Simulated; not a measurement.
Results of a calculation; reference values are marked as such.
Fm, configuration [Xe] 4f14 5d10 5f12 6s1.5 6p6 7s2 7p0.5 (fractional occupations, a model configuration). Code: a radial shooting solver on a logarithmic mesh with Libxc functionals. Model: Dirac Kohn-Sham, RPBE, spin-unpolarised, spherical densities, point nucleus; open shells are shared between the two j in proportion to 2j + 1.

X-ray form factor f0, the Fourier transform of the density (f0(0) = 100):

sin(theta)/lambda (1/angstrom),f0 (electrons)
0.05,98.317
0.1,94.574
0.15,90.109
0.2,85.392
0.25,80.621
0.3,75.965
0.4,67.502
0.5,60.459
0.6,54.678
0.8,45.791
1,39.250
1.25,33.019
1.5,27.999
2,20.402

Timing: the calculation behind this took 0.34 s of wall time on one thread (processor not recorded).
